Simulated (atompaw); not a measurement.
**Pseudopotential generation for La: PAW (atompaw), PBE, scalar-relativistic.**

- Element: lanthanum (La)
- Generator: atompaw 4.2.0.5
- Type: PAW
- Functional: PBE
- Relativity: scalar-relativistic
- Frozen core: [Xe]
- Valence charge: 3
- Reference configuration: 4f0 5d1.5 6s1.5 6p0
- Partial waves: 6s (bound): rc 3.00 bohr; 6s channel at 0.45 Ry: rc 3.00 bohr; 6p (bound, empty): rc 3.00 bohr; 6p channel at 2.9 Ry: rc 3.00 bohr; 5d (bound): rc 3.00 bohr; 5d channel at 0.25 Ry: rc 3.00 bohr; 4f (bound, empty): rc 1.85 bohr; 4f channel at 1.4 Ry: rc 1.85 bohr
- Local potential: bessel scheme, radius 2.20 bohr
- Core correction: smooth core density matched at 1.50 bohr
- Augmentation charge: sinc compensation charge, radius 2.85 bohr; PAW radius 3.00 bohr; waves and projectors: custom polynom2 7 10 vanderbiltortho

All-electron outer shells of the reference configuration (PBE, scalar-relativistic, ld1.x):

| shell | level (eV) | outermost node (bohr) | outermost maximum (bohr) |
| --- | --- | --- | --- |
| 5s | -38.09 | 0.77 | 1.41 |
| 5p | -21.63 | 0.83 | 1.58 |
| 4f | -3.50 | – | 0.75 |
| 6s | -3.39 | 1.87 | 3.88 |
| 5d | -2.59 | 0.95 | 2.24 |
| 6p | -1.19 | 2.22 | 5.11 |

What the tests gave:

```json
{
 "Cutoffs needed": "12 Ry and 25 Ry (the cutoffs (Ry, on a coarse ladder) from which the occupation-weighted sum of valence levels, in a spherical-Bessel basis at the reference potential, stays within 10 and 1 mRy of its value at 400 Ry) The cutoffs count occupied waves only; the empty 4f level needs 25 Ry at the loose tolerance.",
 "Ghost test": "ghost states, extra bound levels that the all-electron valence spectrum of the same l lacks: s at -33.7 eV, p at -13.6 eV; a true bound ghost makes a file unfit for plane-wave use (spherical-Bessel basis up to 400 Ry, 20 bohr box)",
 "Lowest eigenvalue of the overlap operator": "0.39 (s channel)",
 "Overlap eigenvalues printed by atompaw (projector basis)": "0.203, 0.354, 0.603, 4.59, 1.6e+03, 3.26e+03, 5.47e+03, 7.94e+03",
 "Share of each valence orbital outside the PAW sphere": "6s 86 %, 6p 96 %, 5d 44 %, 4f 3 %"
}
```

Generation and tests took about 8.6 s on one core of a shared server CPU.
